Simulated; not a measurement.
Reactions of C₃H₅N (`C=CC=N`).

Isolated molecules relaxed with PBE0-D4/def2-TZVP; ΔE leaves out vibrations. CCSD(T)/CBS adds triple-zeta CCSD(T) − MP2 to the extrapolated MP2 energy (def2 sets, frozen cores). This one scheme is used for every species, atoms too. Functionals use def2-TZVPP. B3LYP here is the variant with VWN-RPA as its local correlation; programs differ in this. Open shells (•) are unrestricted, without spin–orbit coupling. Spin–orbit coupling would lower the free atoms: a little for C. One conformer a species, not always the lowest.

```
                                  reaction  CCSD(T)/CBS(def2) (kJ/mol)
`C=CC=N` + `CCCl` → `CC(Cl)C=N` + ethylene                           3
                      `C=CC=N` → `C1=NCC1`                           ?
                      `C=CC=N` → `CC1=CN1`                         209
      `C=CC=N` + `BO` → `BOC=N` + ethylene                          25
                      `C=CC=N` → `NC1C=C1`                         145
           `C=CC=N` + H–F → `C=CF` + `C=N`                           ?
               `C=CC=N` → 3 C• + 5 H• + N•                        3702
                       `C=CC=N` → `C=C=CN`                          62
                       `C=CC=N` → `C=CN=C`                           ?
                      `C=CC=N` → `CN1C=C1`                         258
```

(1) Fill in the missing values. (Estimate.)

Largest T1 diagnostic: 0.015, for `BOC=N`.

Answers

(1) The calculation gave: `C=CC=N` → `C1=NCC1`: +40.6 kJ/mol; `C=CC=N` + H–F → `C=CF` + `C=N`: +68.1 kJ/mol; `C=CC=N` → `C=CN=C`: +18.2 kJ/mol.

Wall-clock times of runs on species here (2 to 11 atoms): PBE0-D4/def2-TZVPP single point (15 runs), 0.15 to 11 s each on 2 to 4 threads; PBE0-D4/def2-TZVP relaxation (15 runs), 0.76 to 75 s each on 2 to 4 threads; CCSD(T)/def2-TZVPP single point (15 runs), 0.25 s to 2.1 min each on 2 to 4 threads; PBE0-D4/def2-TZVP vibrational analysis (14 runs), 1.2 s to 4.6 min each on 2 threads. They ran on various AMD EPYC, Arm Neoverse and Intel Xeon processors (where recorded). Some hosts were shared, and the program was a development build.
